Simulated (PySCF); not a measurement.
Numbering as in the mapped SMILES `[CH:1]#[C:2][Si@@H:3]([Cl:4])[C@@H:5]([CH3:6])[O:7][CH3:8]` (H(Xn): hydrogen on atom n).

Theoretical values (PySCF): shieldings: GIAO PBE0/pcSseg-1, structure optimised with GFN2-xTB. No relativistic terms, single conformer, equivalent nuclei averaged, isolated molecule.

Referencing at the same level of theory: ¹³C, ¹H, ²⁹Si vs TMS; ³⁵Cl against HCl; ¹⁷O against H2O.

```
 atoms  nucleus  count  δ (ppm)
 H(C6)       ¹H      3     1.45
    C1      ¹³C      1    105.4
   Si3     ²⁹Si      1    -15.1
    C6      ¹³C      1     16.7
 H(C1)       ¹H      1        ?
   Cl4     ³⁵Cl      1       -8
    C2      ¹³C      1        ?
    O7      ¹⁷O      1        ?
 H(C8)       ¹H      3     3.50
    C8      ¹³C      1        ?
    C5      ¹³C      1     77.9
H(Si3)       ¹H      1     5.14
 H(C5)       ¹H      1     3.25
```

Problem. Complete the table.

Solution. 
- C2: 87.7 ppm, alkyne carbon; the triple bond shields along its axis, which puts it between sp3 and sp2 carbons
- C8: 59.7 ppm, methyl carbon bonded to O; deshielded by the electronegative neighbour
- H(C1): 2.13 ppm, hydrogen on a terminal alkyne carbon; it lies on the axis of the triple bond, in its shielding cone
- O7: 29.4 ppm, ether oxygen

Shifts are as computed. Against solution values, carbons near 30 ppm lie about +3 ppm off and those near 130 ppm about +5 ppm. Of 1211 compounds with measured shifts, 218 miss one by over three times the rms of a fit or turn the order of signals round; such compounds aren't used in these exercises. Experimental scales use liquid or dissolved standards, which lie at an offset from isolated H2O (liquid H2O: subtract about 36 ppm).

Time and hardware: the PBE0/pcSseg-1 NMR shielding run behind this (17 atoms in its input) took 33 s of wall time on one thread of Arm Neoverse V2, with a peak memory of 0.86 GiB. The host was shared with other jobs, which can slow a run.
